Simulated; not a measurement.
Species: the fermium ion Fm8+. Configuration: [Xe] 4f14 5d9 5f7 6s2 6p6 (not the ground configuration). Calculated with a radial shooting solver on a logarithmic mesh with Libxc functionals: scalar-relativistic Kohn-Sham, LDA (Slater exchange, Perdew-Wang correlation), spin-polarised, spherical densities, finite nucleus; open shells are filled with parallel spins first (spin-orbit coupling, left out, can overturn this in heavy ions); Fermi nuclear charge, rms radius 5.89 fm (estimated from 0.836 A^(1/3) + 0.57 fm).

Normalised radial functions P(r) = r R(r), r in bohr:

```
   r/bohr * 6p up, o 5f up (the largest magnitude, 1.16, reaches the edge; | marks zero, & curves that meet)
 0.001572                             &
 0.001816                             &
 0.002097                             &
 0.002422                             &
 0.002797                             &
  0.00323                             o*
 0.003731                             o*
 0.004309                             o*
 0.004976                             o*
 0.005747                             o*
 0.006637                             o *
 0.007665                             o *
 0.008852                             o *
  0.01022                             o  *
  0.01181                             o  *
  0.01363                             o   *
  0.01562                             o   *
  0.01804                             o    *
  0.02083                             o    *
  0.02406                             o    *
  0.02779                             o    *
  0.03209                             o    *
  0.03706                             |o  *
   0.0428                             |o *
  0.04943                             |&
  0.05709                            *| o
  0.06593                          *  |  o
  0.07614                        *    |   o
  0.08794                      *      |    o
   0.1016                      *      |      o
   0.1173                       *     |        o
   0.1355                          *  |          o
   0.1552                             |*           o
   0.1792                             |    *        o
    0.207                             |        *     o
    0.239                             |         *   o
   0.2761                             |       *  o
   0.3188                             |  *  o
   0.3682                         *   o
   0.4252                   *  o      |
   0.4911              o*             |
   0.5672        o       *            |
    0.655    o                *       |
   0.7564  o                          |*
   0.8736   o                         |          *
    1.009     o                       |                  *
    1.165          o                  |                       *
    1.346              o              |                       *
    1.542                   o         |                    *
     1.78                      o      |               *
    2.056                         o   |          *
    2.375                           o |     *
    2.743                            o|  *
    3.167                             o*
    3.658                             &
    4.224                             &
```

6p up: eigenvalue -135.71 eV, 4 radial nodes at r = 0.0531, 0.150, 0.341, 0.744 bohr, <r> = 1.35 bohr, 90 % of the charge inside 1.89 bohr. 5f up: eigenvalue -133.88 eV, 1 radial node at r = 0.367 bohr, <r> = 0.909 bohr, 90 % of the charge inside 1.37 bohr.

Cost: the run behind this took 0.65 s (wall time) on one thread (processor not recorded).
